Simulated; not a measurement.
Input (r2SCAN/def2-TZVPD):

Input:
```yaml
crystal:
  periodic: [false, false, false]
  atoms:
    - {symbol: Si, position_ang: [-0.05446077, -0.02835933, 0.41810595]}
    - {symbol: O, position_ang: [0.75189091, -1.21217452, -0.21553791]}
    - {symbol: H, position_ang: [1.05097533, -1.46321381, -1.10216151]}
    - {symbol: O, position_ang: [-0.69291771, 1.24288361, -0.23721083]}
    - {symbol: H, position_ang: [-0.76031015, 1.61457176, -1.12933179]}
basis:
  gaussian:
    orbitals: def2-TZVPD
hamiltonian:
  xc: {name: r2SCAN}
total_charge: 1
magnetization: {spin_polarized: true, initial_magnetization: 1}
output: {forces: true}
```

End of the output:

```
integrals: 0.05 GiB planned
745 factors; their error is unknown
mean field: 0.54 GiB planned
mean field evaluation 1: about -11971.7151 eV, gradient 8.9e1 eV
mean field evaluation 2: about -11874.0450 eV, gradient 1.6e2 eV
mean field evaluation 4: about -11996.1643 eV, gradient 7.1e0 eV
mean field evaluation 8: about -11996.3675 eV, gradient 5.9e-2 eV
mean field evaluation 16: about -11996.3589 eV, gradient 6.5e-5 eV
mean field -11996.35892773 eV, -440.8580591701 hartree, gradient 5.7e-5 eV, S^2 0.754998; 0 other end points of the search recorded, 0 dependent functions left out
the calculation of the forces begins
reference -11996.35894693 eV, -440.8580598757 hartree; 16, 15 occupied and 125, 126 virtual orbitals, 745 factors
Total energy: -11996.35894693 eV, -440.8580598757 hartree
Atom 0 at    -0.054461    -0.028359     0.418106 Å, force     0.015848     0.008252    -0.121666 eV/Å
Atom 1 at     0.751891    -1.212175    -0.215538 Å, force    -0.022651     0.023204     0.052625 eV/Å
Atom 2 at     1.050975    -1.463214    -1.102162 Å, force    -0.019249     0.030403     0.007698 eV/Å
Atom 3 at    -0.692918     1.242884    -0.237211 Å, force     0.008880    -0.030375     0.053098 eV/Å
Atom 4 at    -0.760310     1.614572    -1.129332 Å, force     0.017172    -0.031485     0.008245 eV/Å
Dipole moment:     0.043635     0.022722    -0.334994 e Å
```
